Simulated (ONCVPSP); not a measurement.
neptunium (Np), ONCV: configuration errors across variants

Np (Z = 93), optimised norm-conserving Vanderbilt (ONCV), made with ONCVPSP 4.0.1 (LDA (Perdew-Wang 92), scalar-relativistic). Core [Xe] 4f14 5d10, reference 5f4 6s2 6p6 6d1 7s1.5 7p0.5. Waves: 6s+7s: rc 2.30 bohr, ncon 4, nbas 7, qcut 4.4 1/bohr, 2 projectors; 6p+7p: rc 3.50 bohr, ncon 4, nbas 7, qcut 3.3 1/bohr, 2 projectors; 6d: rc 2.85 bohr, ncon 4, nbas 8, qcut 3.3 1/bohr, 2 projectors, debl 3.9 Ha; 5f: rc 1.10 bohr, ncon 4, nbas 8, qcut 11.2 1/bohr, local. Local part: the f channel. Core correction: Teter function fitted to the true core (icmod 2), fcfact 0.5.

All-electron excitation energies from the reference (eV): (1) 5f4 6s2 6p6 6d1 7s2 7p0 -1.656; (2) 5f4 6s2 6p6 6d1 7s1 7p0 5.386; (3) 5f4 6s2 6p6 6d1 7s0 7p0 17.936; (4) 5f5 6s2 6p6 6d1 7s0 7p0 5.947.

1 further variants failed, have other tests or too few solved ones, and are left out.

A true bound ghost makes a file unfit for plane-wave use even where its test errors are small: the radial tests pick states by their node count and pass the ghost by.

Errors AE − PS in meV (a dash: test not solved or not reliable):

| change | (1) | (2) | (3) | (4) | bound ghosts | GHOST(+) flags above zero |
| --- | --- | --- | --- | --- | --- | --- |
| base | +0.7 | -3.2 | -11 | -30 | s, p | d |
| s: qcut 3.4; p: qcut 2.5; d: qcut 2.5; f: qcut 8.6 | +0.6 | -3.2 | -16 | -47 | p | d |
| s: qcut 3.8; p: qcut 2.9; d: qcut 2.9; f: qcut 9.7 | +0.4 | -3.5 | -16 | – | s, p | d |
| s: qcut 4.2; p: qcut 3.1; d: qcut 3.1; f: qcut 10.7 | +0.7 | -3.2 | -12 | -33 | s, p | d |
| s: qcut 4.6; p: qcut 3.4; d: qcut 3.4; f: qcut 11.7 | +0.7 | -3.2 | -11 | -29 | s, p | d |
| s: qcut 5.1; p: qcut 3.8; d: qcut 3.8; f: qcut 12.9 | +0.8 | -3.1 | -10 | -28 | s, p | d |
| s: qcut 5.4; p: qcut 4.1; d: qcut 4.1; f: qcut 13.8 | +0.8 | -3.1 | -9.7 | -28 | s, p | d |
| s: qcut 6.3; p: qcut 4.7; d: qcut 4.7; f: qcut 15.9 | +0.8 | -3.1 | -9.2 | -31 | s, p | d |

Give the same row for: s: qcut 6; p: qcut 4.5; d: qcut 4.5; f: qcut 15.2.

+0.8, -3.1, -9.3, -29; bound ghosts: s, p; GHOST(+) flags above zero: d.

Cost: 9 timed runs behind this took 7.5 to 9.4 s of wall time each (median 8.2 s), on one thread (processor not recorded).
